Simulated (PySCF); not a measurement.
# Highest orbital energy against ionisation energy along the 6p block

Calculated with PySCF 2.14, no spin-orbit coupling. Each cell gives −ε(HOMO) / ΔSCF in eV; NIST values include spin-orbit coupling, (s) semi-empirical, (t) theoretical.

| species | UHF | LDA | PBE | PBE0 | r2SCAN | NIST (lowest levels) |
| --- | --- | --- | --- | --- | --- | --- |
| Tl (aug-cc-pwCVTZ-DK3, spin-free X2C) | 5.233 / 4.997 | 2.758 / 5.574 | 2.692 / 5.417 | 3.430 / 5.431 | 2.902 / 5.495 | 6.108 |
| Pb (aug-cc-pwCVTZ-DK3, spin-free X2C) | 6.958 / 6.574 | 4.018 / 7.175 | 3.930 / 6.990 | 4.808 / 7.027 | 4.206 / 7.106 | 7.417 |
| Bi (aug-cc-pwCVTZ-DK3, spin-free X2C) | 8.696 / 8.212 | 5.295 / 8.764 | 5.202 / 8.572 | 6.214 / 8.644 | 5.563 / 8.764 | 7.286 |
| Po (aug-cc-pwCVTZ-DK3, spin-free X2C) | 7.989 / 7.280 | 5.179 / 8.633 | 5.005 / 8.327 | 5.958 / 8.306 | 5.200 / 8.269 | 8.418 |
| At (aug-cc-pwCVTZ-DK3, spin-free X2C) | 9.789 / 8.980 | 6.539 / 10.272 | 6.358 / 9.956 | 7.434 / 9.968 | 6.605 / 9.927 | 9.318 |
| Rn (aug-cc-pwCVTZ-DK3, spin-free X2C) | 11.639 / 10.747 | 7.921 / 11.921 | 7.742 / 11.606 | 8.947 / 11.661 | 8.074 / 11.656 | 10.748 |

How far is −ε(HOMO) from ΔSCF on average for each method, and why?

UHF 0.59 eV; LDA -3.44 eV; PBE -3.32 eV; PBE0 -2.37 eV; r2SCAN -3.11 eV. Hartree-Fock orbital energies lack relaxation and so exceed the ΔSCF value; semilocal functionals have convex E(N) from self-interaction, so their HOMO lies far too high; exact exchange moves hybrids part of the way back.

Timing: 3 of the runs behind this (PySCF) needed 4.5 to 17 s of wall time each, on one thread of Arm Neoverse V2. The hosts were shared with other jobs. Work shared with other runs, such as the integrals, isn't counted.
